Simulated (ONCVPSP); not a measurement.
# Pseudopotential generation for beryllium: ONCV, PBE, scalar-relativistic.

The input file (ONCVPSP 4.0.1):

```
# ATOM AND REFERENCE CONFIGURATION
# atsym  z   nc   nv     iexc    psfile
  Be 4.00    1    1        4      upf
#
#   n    l    f
    1    0    2.00
    2    0    1.50
#
# PSEUDOPOTENTIAL AND OPTIMIZATION
# lmax
    1
#
#   l,   rc,      ep,       ncon, nbas, qcut
    0    2.00    0.00    4    7    3.10
    1    1.60    0.27    5    8    4.50
#
# LOCAL POTENTIAL
# lloc, lpopt,  rc(5),   dvloc0
    4    5    1.30    6.00
#
# VANDERBILT-KLEINMAN-BYLANDER PROJECTORs
# l, nproj, debl
    0    2    1.60
    1    3    1.60
#
# MODEL CORE CHARGE
# icmod, fcfact, rcfact
    3    5.50    1.55
#
# LOG DERIVATIVE ANALYSIS
# epsh1, epsh2, depsh
   -2.00    5.00    0.02
#
# OUTPUT GRID
# rlmax, drl
    6.00    0.01
#
# TEST CONFIGURATIONS
# ncnf
    4
# nvcnf
#   n    l    f
    1
    2    0    2.00
#
    1
    2    0    1.00
#
    2
    2    0    1.00
    2    1    1.00
#
    2
    2    0    0.00
    2    1    1.00
#
```

Command:

```bash
oncvpsp.x < Be.dat > Be.out
```

The program printed (shortened: citation, most of the input echo, consistency checks and plot data are left out):

```
ONCVPSP  (Optimized Norm-Conservinng Vanderbilt PSeudopotential)
scalar-relativistic version 4.0.1

#   n    l    f        energy (Ha)
    1    0    2.00    -4.1009577E+00
    2    0    1.50    -3.4904321E-01

Reference configufation results
  iterations    22
  all-electron total energy (Ha)   -1.44946650D+01

Begin loop to  construct optimized pseudo wave functions
and semi-local pseudopoentials for all angular momenta

   Wellstate for l =  0  n =  4
     eigenvalue =   1.2510
     asymptotic potential =   1.7510
     half-point radius =  4.6447

Calculating optimized projector #   1

 for l=   0

    Fraction of norm inside rc  0.382698
    Optimizing pswf for qcut=   3.11 a_B^-1,  ecut=   4.83 Ha
    Residual kinetic energy error=  1.39D-03 Ha

    Energy error per electron        Cutoff
         Ha          eV             Ha
         0.01000     0.27211        2.36
         0.00100     0.02721        5.45
         0.00010     0.00272       24.46
         0.00001     0.00027       30.47

Calculating optimized projector #   2

 for l=   0

    Fraction of norm inside rc  0.127269
    Optimizing pswf for qcut=   3.11 a_B^-1,  ecut=   4.83 Ha
    Residual kinetic energy error=  9.41D-03 Ha

    Energy error per electron        Cutoff
         Ha          eV             Ha
         0.01000     0.27211        4.77
         0.00100     0.02721        7.93
         0.00010     0.00272       26.66
         0.00001     0.00027       35.07

WARNING wellstate: moderately localized bound state found for n= 2 l=  1
WARNING scattering state with energy  0.05000000
WARNING will be used for the first projector

   Wellstate for l =  1  n =  3
     eigenvalue =   0.0500
     asymptotic potential =   0.5500
     half-point radius = 11.2770

   Wellstate for l =  1  n =  4
     eigenvalue =   1.6500
     asymptotic potential =   2.1500
     half-point radius =  3.9622

   Wellstate for l =  1  n =  4
     eigenvalue =   3.2500
     asymptotic potential =   3.7500
     half-point radius =  2.8206

Calculating optimized projector #   1

 for l=   1

    Fraction of norm inside rc  0.090483
    Optimizing pswf for qcut=   4.50 a_B^-1,  ecut=  10.15 Ha
    Residual kinetic energy error=  1.34D-03 Ha

    Energy error per electron        Cutoff
         Ha          eV             Ha
         0.01000     0.27211        5.03
         0.00100     0.02721       11.00
         0.00010     0.00272       53.91
         0.00001     0.00027       70.96

Calculating optimized projector #   2

 for l=   1

    Fraction of norm inside rc  0.132251
    Optimizing pswf for qcut=   4.50 a_B^-1,  ecut=  10.15 Ha
    Residual kinetic energy error=  1.30D-02 Ha

    Energy error per electron        Cutoff
         Ha          eV             Ha
         0.01000     0.27211       10.73
         0.00100     0.02721       16.20
         0.00010     0.00272       35.31
         0.00001     0.00027       65.37

Calculating optimized projector #   3

 for l=   1

    Fraction of norm inside rc  0.145634
    Optimizing pswf for qcut=   4.50 a_B^-1,  ecut=  10.15 Ha
    Residual kinetic energy error=  4.05D-02 Ha

    Energy error per electron        Cutoff
         Ha          eV             Ha
         0.01000     0.27211       14.48
         0.00100     0.02721       20.13
         0.00010     0.00272       40.36
         0.00001     0.00027       68.96

Construct Vanderbilt / Kleinmman-Bylander projectors

B matrix Hermiticity error, ll=   0
   1   2   -3.4991E-05

  Orthonormal projector coefficients -4.1571E+00  1.6951E+00

B matrix Hermiticity error, ll=   1
   1   2    1.9300E-05
   1   3    3.0543E-05
   2   3   -4.2609E-05

  Orthonormal projector coefficients -4.7154E+01 -8.7696E+00 -3.6990E+00

Model core correction analysis
  based on d2Exc/dn_idn_j

d2excae - all-electron derivatives

   -5.945366D-02

d2excps - pseudofunction derivatives with no core correction

   -6.224860D-02

rms 2nd derivative error    2.794938E-03

rmatch, rhocmatch    1.0457    0.2283

Teter function model core charge with specified parameters

d2excps - pseudofunction derivatives with core correction

   -5.986887D-02

rms 2nd derivative error    4.152089E-04

Pseudoatom total energy   -0.871998

Diagnostic tests using Vanderbilt-Kleinman-Bylander pseudopotentials
  1 or more projectors used as specified by nproj input data

   l    rcore       rmatch      e in        delta e   norm test  slope test

   0   2.0072055   2.0681486  -0.3490432  -0.0000009   1.0000103   1.0000339
   0   2.0072055   2.0681486   1.2509568   0.0000013   1.0000811   1.0000811

   1   1.6086685   1.6575111   0.0500000  -0.0000010   1.0000411   1.0000411
   1   1.6086685   1.6575111   1.6500000   0.0000000   1.0000841   1.0000841
   1   1.6086685   1.6575111   3.2500000   0.0000378   1.0001371   1.0001371

 Testing for bound ghosts
   n   l    E NL Schr. Eq   E Basis Diag.   E Cutoff

   1   0       -0.349044       -0.343742     46.33

   2   1       -0.208338       -0.168355    152.18

 Testing for highly-localized positive-energy ghosts
       l    <radius>/rc     E Basis Diag.   E Cutoff

       1        0.673743        9.927593    152.18  WARNING - GHOST(+)

Test configuration 0

   n   l     f        eae           eps        diff
   1   0  2.0000   -4.10095771
   2   0  1.5000   -0.34904321   -0.34904408   -8.68D-07

    Total energies and differences
      AE_ref= -1.44946650D+01  AE_tst= -1.44946650D+01  dif=  0.00D+00
      PS_ref= -8.71997791D-01  PS_tst= -8.71997791D-01  dif=  5.55D-16
      PSP excitation error= -5.55D-16

Test configuration 1

   n   l     f        eae           eps        diff
   1   0  2.0000   -3.90325919
   2   0  2.0000   -0.20615309   -0.20633450   -1.81D-04

    Total energies and differences
      AE_ref= -1.44946650D+01  AE_tst= -1.46328711D+01  dif= -1.38D-01
      PS_ref= -8.71997791D-01  PS_tst= -1.01026158D+00  dif= -1.38D-01
      PSP excitation error=  5.77D-05

Test configuration 2

   n   l     f        eae           eps        diff
   1   0  2.0000   -4.32864212
   2   0  1.0000   -0.50348368   -0.50285312    6.31D-04

    Total energies and differences
      AE_ref= -1.44946650D+01  AE_tst= -1.42818952D+01  dif=  2.13D-01
      PS_ref= -8.71997791D-01  PS_tst= -6.59354934D-01  dif=  2.13D-01
      PSP excitation error=  1.27D-04

Test configuration 3

   n   l     f        eae           eps        diff
   1   0  2.0000   -3.95544474
   2   0  1.0000   -0.22655532   -0.22646462    9.07D-05
   2   1  1.0000   -0.09315356   -0.09332749   -1.74D-04

    Total energies and differences
      AE_ref= -1.44946650D+01  AE_tst= -1.45001177D+01  dif= -5.45D-03
      PS_ref= -8.71997791D-01  PS_tst= -8.77610349D-01  dif= -5.61D-03
      PSP excitation error=  1.60D-04

Test configuration 4

   n   l     f        eae           eps        diff
   1   0  2.0000   -4.34770286
   2   1  1.0000   -0.36215739   -0.36219196   -3.46D-05

    Total energies and differences
      AE_ref= -1.44946650D+01  AE_tst= -1.41382289D+01  dif=  3.56D-01
      PS_ref= -8.71997791D-01  PS_tst= -5.16056179D-01  dif=  3.56D-01
      PSP excitation error=  4.95D-04
```

The run took about 3.2 s on one core of a shared server CPU.
